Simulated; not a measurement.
Reactions of `CCCC=O`.

Calculated with an electronic-structure code (gas phase, PBE0-D4/def2-TZVP geometries, no zero-point term in ΔE). CCSD(T)/CBS is the MP2 limit (def2-TZVPP, def2-QZVPP) plus CCSD(T) − MP2 in def2-TZVPP, frozen cores. This one scheme is used for every species. Functionals use def2-TZVPP. For Se outer-core shells are correlated without core-valence functions, which leaves a few kJ/mol of doubt a bond. Scalar relativity is left out up to krypton. Each species was taken in one conformer, which may not be the lowest.

```json
{"reaction": "`CCCC=O` + `C#CCO` → `C#CCOC=O` + `CCC`", "CCSD(T)/CBS(def2) (kJ/mol)": "-45"}
{"reaction": "`CCCC=O` + H₂ → `CCC=O` + CH₄", "CCSD(T)/CBS(def2) (kJ/mol)": "-64"}
{"reaction": "`CCCC=O` + `[SiH3]O[Si]S` → `CS[Si]O[SiH3]` + `CCC=O`", "CCSD(T)/CBS(def2) (kJ/mol)": "13"}
{"reaction": "`CCCC=O` + `[AlH2][SH]` → `CCC[S][AlH2]` + `C=O`", "CCSD(T)/CBS(def2) (kJ/mol)": "?"}
{"reaction": "`CCCC=O` + `B[SeH]` → `B[Se]C=O` + `CCC`", "CCSD(T)/CBS(def2) (kJ/mol)": "-3"}
{"reaction": "`CCCC=O` + `[AlH2][SiH3]` → `CC[SiH2][AlH2]` + `CC=O`", "CCSD(T)/CBS(def2) (kJ/mol)": "-24"}
{"reaction": "`CCCC=O` + `O=C(O)C(F)(F)F` → `COC(=O)C(F)(F)F` + `CCC=O`", "CCSD(T)/CBS(def2) (kJ/mol)": "?"}
{"reaction": "`CCCC=O` + `FC(F)F` → `O=CCC(F)(F)F` + `CC`", "CCSD(T)/CBS(def2) (kJ/mol)": "-9"}
{"reaction": "`CCCC=O` + `CCCCOC` → `CCCCOCCCC` + `C=O`", "CCSD(T)/CBS(def2) (kJ/mol)": "32"}
{"reaction": "`CCCC=O` + `NCS` → `CCNCS` + `CC=O`", "CCSD(T)/CBS(def2) (kJ/mol)": "?"}
```

(1) Fill in the missing values. (Best estimate.)

Largest T1 diagnostic: 0.016, for `B[Se]C=O`.

Results:

(1) The program gave: `CCCC=O` + `[AlH2][SH]` → `CCC[S][AlH2]` + `C=O`: +48.8 kJ/mol; `CCCC=O` + `O=C(O)C(F)(F)F` → `COC(=O)C(F)(F)F` + `CCC=O`: +40.1 kJ/mol; `CCCC=O` + `NCS` → `CCNCS` + `CC=O`: +17.4 kJ/mol.

Wall-clock times of runs on species here (2 to 27 atoms): PBE0-D4/def2-TZVPP single point (26 runs), 0.05 to 9.5 s each on 2 to 5 threads, plus one NVIDIA H100 GPU for 3 of the runs; PBE0-D4/def2-TZVP vibrational analysis (19 runs), 0.15 s to 2.5 min each on 2 to 4 threads, plus one NVIDIA H100 GPU for one of the runs. They ran on various AMD EPYC, Arm Neoverse and Intel Xeon processors (where recorded). Some hosts and some GPUs were shared, and the program was a development build.
